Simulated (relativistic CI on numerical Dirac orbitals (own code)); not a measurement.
Electric-dipole lines of Fm XCVIII

Method of calculation: Dirac-Coulomb-Breit CI, orbitals from a KLI potential per configuration, model QED, unscaled Slater integrals (own radial code, finite nucleus).

CI space (outside the closed core 1s2): 2s, 2p, 3s, 3p, 3d, 4s, 4p, 4d, 4f, 5s, 5p, 5d, 5f, 5g. Levels of other configurations are missing.

```tsv
λ vac (Å)	Lower	Upper	A (s⁻¹)	log gf	S velocity/length
0.4865	2p ²P°3/2 [3]	4d ²D5/2 [14]	1.91e+15	-0.39	1.00
0.4965	2p ²P°1/2 [2]	3d ²D3/2 [7]	6.12e+15	-0.04	1.00
0.5301	2s ²S1/2 [1]	3p ²P°1/2 [5]	3.23e+15	-0.57	1.00
0.6500	2p ²P°3/2 [3]	3d ²D5/2 [8]	5.83e+15	0.35	1.00
0.6658	2p ²P°3/2 [3]	3d ²D3/2 [7]	9.59e+14	-0.59	1.00
1.2568	3p ²P°3/2 [6]	5d ²D5/2 [21]	3.21e+14	-0.34	1.00
1.2579	3d ²D3/2 [7]	5f ²F°5/2 [20]	4.35e+14	-0.21	1.00
1.3121	3d ²D5/2 [8]	5f ²F°7/2 [23]	4.20e+14	-0.06	1.00
1.4456	3p ²P°1/2 [5]	4d ²D3/2 [12]	4.48e+14	-0.25	0.99
1.5768	3s ²S1/2 [4]	4p ²P°1/2 [10]	4.10e+14	-0.51	1.00
1.8049	3p ²P°3/2 [6]	4d ²D5/2 [14]	6.36e+14	0.27	1.00
1.8073	3d ²D3/2 [7]	4f ²F°5/2 [13]	1.26e+15	0.57	1.00
1.8576	2s ²S1/2 [1]	2p ²P°3/2 [3]	2.28e+14	-0.33	1.02
1.9082	3d ²D5/2 [8]	4f ²F°7/2 [15]	1.26e+15	0.74	1.00
2.1191	3p ²P°3/2 [6]	4s ²S1/2 [9]	3.32e+14	-0.35	1.00
3.1920	4p ²P°1/2 [10]	5d ²D3/2 [19]	7.19e+13	-0.36	0.98
3.8826	4p ²P°3/2 [11]	5d ²D5/2 [21]	1.30e+14	0.25	1.00
3.8877	4d ²D3/2 [12]	5f ²F°5/2 [20]	2.27e+14	0.49	1.00
4.0747	4f ²F°5/2 [13]	5g ²G7/2 [22]	3.89e+14	0.89	1.00
4.0750	4d ²D5/2 [14]	5f ²F°7/2 [23]	2.38e+14	0.68	1.00
4.1615	4f ²F°7/2 [15]	5g ²G9/2 [24]	3.92e+14	1.01	1.00
4.6290	4p ²P°3/2 [11]	5s ²S1/2 [16]	1.09e+14	-0.16	1.00
6.2586	3s ²S1/2 [4]	3p ²P°3/2 [6]	3.72e+13	-0.06	1.01
6.4931	3p ²P°1/2 [5]	3d ²D3/2 [7]	2.30e+13	-0.23	1.00
15.098	4s ²S1/2 [9]	4p ²P°3/2 [11]	9.08e+12	0.09	1.01
15.615	4p ²P°1/2 [10]	4d ²D3/2 [12]	7.10e+12	0.02	1.01
29.973	5s ²S1/2 [16]	5p ²P°3/2 [18]	2.95e+12	0.20	1.02
30.953	5p ²P°1/2 [17]	5d ²D3/2 [19]	2.50e+12	0.16	1.02
62.781	4p ²P°3/2 [11]	4d ²D5/2 [14]	1.40e+11	-0.30	0.97
122.40	5p ²P°3/2 [18]	5d ²D5/2 [21]	5.19e+10	-0.15	0.99
```

Terms are leading LS components. Brackets give the number of a level in order of energy, since labels repeat. The list gives strong lines, with weight on those to low levels. Levels whose partners in the same complex of configurations lie outside the list can be far off, and so can their lines. Rates are taken at the computed energies, electric ones in the length gauge. A velocity-to-length ratio far from 1 marks an uncertain rate.

At this charge energies of transitions that change n are usually good to better than 1 %, and those within a shell (Δn = 0) to a few per cent.

Q: From the table, what is the radiative lifetime of 4d ²D5/2?

A: The listed rates from this level add up to about 2.55e+15 s⁻¹, 99 % of its decay; with all channels τ = 3.88e-16 s.

The run behind this took 0.61 s (wall time) on one thread (processor not recorded).
